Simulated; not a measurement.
A nudged elastic band was laid between two geometries of C2H7BOSi (12 atoms, charge 0, multiplicity 1).

Theory: RKS BLYP-D4/def2-SVP.

* movable images: 9
* climbing image: yes
* spring: 5.0 eV/Å²
* optimiser: quadratic models (default)
* start path: IDPP
* force threshold: 0.05 eV/Å
* iteration limit: 60
* end points: relaxed

Initial state:

```xyz
12
Properties=species:S:1:pos:R:3
B -0.764 1.496 0.332
C -0.100 0.541 1.359
Si 0.854 -0.509 0.091
C 0.036 -1.197 -1.418
O 0.246 -2.075 -0.232
H -1.864 1.259 -0.117
H -0.150 2.454 -0.096
H -0.774 -0.147 1.906
H 0.662 0.990 2.026
H 2.334 -0.349 0.131
H -1.031 -1.017 -1.646
H 0.629 -1.501 -2.302
```

Final state:

```xyz
12
Properties=species:S:1:pos:R:3
B -0.774 1.493 0.336
C -0.098 0.541 1.357
Si 0.858 -0.509 0.090
C 0.043 -1.193 -1.421
O 0.248 -2.074 -0.235
H -0.172 2.459 -0.091
H -1.874 1.247 -0.111
H -0.766 -0.150 1.908
H 0.663 0.995 2.022
H 2.338 -0.351 0.135
H -1.024 -1.012 -1.651
H 0.636 -1.500 -2.305
```

(1) Which bonds break or form, and what moves?

(2) Give the energies along the band, and the barrier.

(3) What is the geometry of the highest image?

(4) What are the harmonic wavenumbers there?

The band took 22 iterations and about 12 core-minutes.

Answers

(1) No bond is made or broken. The dihedral H6–B1–C2–Si3 goes from 93 to -83°. The two ends are copies of one structure, up to a mirror image or an exchange of like atoms.

(2) The run converged. The highest image is number 4 of 0 to 10, 23.2 kJ/mol above the ends, which have the same energy within 2 meV. A vibrational analysis at the climbing image gives one clearly imaginary mode, 261i cm⁻¹: a first-order saddle point.

```json
{"image": "0", "path coordinate (Å)": "0.00", "energy (kJ/mol)": "0.0", "dihedral H6–B1–C2–Si3 (°)": "93"}
{"image": "1", "path coordinate (Å)": "0.89", "energy (kJ/mol)": "1.8", "dihedral H6–B1–C2–Si3 (°)": "97"}
{"image": "2", "path coordinate (Å)": "1.79", "energy (kJ/mol)": "6.1", "dihedral H6–B1–C2–Si3 (°)": "113"}
{"image": "3", "path coordinate (Å)": "2.68", "energy (kJ/mol)": "15.5", "dihedral H6–B1–C2–Si3 (°)": "151"}
{"image": "4", "path coordinate (Å)": "3.57", "energy (kJ/mol)": "23.2", "dihedral H6–B1–C2–Si3 (°)": "-178"}
{"image": "5", "path coordinate (Å)": "4.29", "energy (kJ/mol)": "18.5", "dihedral H6–B1–C2–Si3 (°)": "-153"}
{"image": "6", "path coordinate (Å)": "5.01", "energy (kJ/mol)": "11.1", "dihedral H6–B1–C2–Si3 (°)": "-121"}
{"image": "7", "path coordinate (Å)": "5.74", "energy (kJ/mol)": "5.9", "dihedral H6–B1–C2–Si3 (°)": "-95"}
{"image": "8", "path coordinate (Å)": "6.46", "energy (kJ/mol)": "3.4", "dihedral H6–B1–C2–Si3 (°)": "-84"}
{"image": "9", "path coordinate (Å)": "7.18", "energy (kJ/mol)": "1.2", "dihedral H6–B1–C2–Si3 (°)": "-81"}
{"image": "10", "path coordinate (Å)": "7.90", "energy (kJ/mol)": "0.0", "dihedral H6–B1–C2–Si3 (°)": "-83"}
```

(3) 
```xyz
12
Properties=species:S:1:pos:R:3:forces:R:3
B -0.901 1.835 0.653 0.00 0.00 0.00
C -0.457 0.369 1.012 0.00 0.00 0.00
Si 0.880 -0.402 -0.057 0.00 0.00 0.00
C 0.496 -1.509 -1.475 0.00 0.00 0.00
O 0.948 -2.109 -0.177 0.00 0.00 0.00
H -1.738 2.394 1.335 0.00 0.00 0.00
H -0.445 2.443 -0.297 0.00 0.00 0.00
H -1.374 -0.269 0.973 0.00 0.00 0.00
H -0.186 0.342 2.095 0.00 0.00 0.00
H 2.194 0.307 0.020 0.00 0.00 0.00
H -0.546 -1.778 -1.740 0.00 0.00 0.00
H 1.206 -1.679 -2.307 0.00 0.00 0.00
```

(4) 261i, 54, 137, 193, 285, 462, 538, 613, 671, 696, 725, 803, 831, 893, 940, 969, 1066, 1075, 1086, 1136, 1224, 1286, 1406, 2167, 2490, 2572, 2918, 2947, 2965, 3043 cm⁻¹.

Run time: 6.2 min on 2 threads of Arm Neoverse V1, with other jobs on the host, peak memory 0.15 GiB.
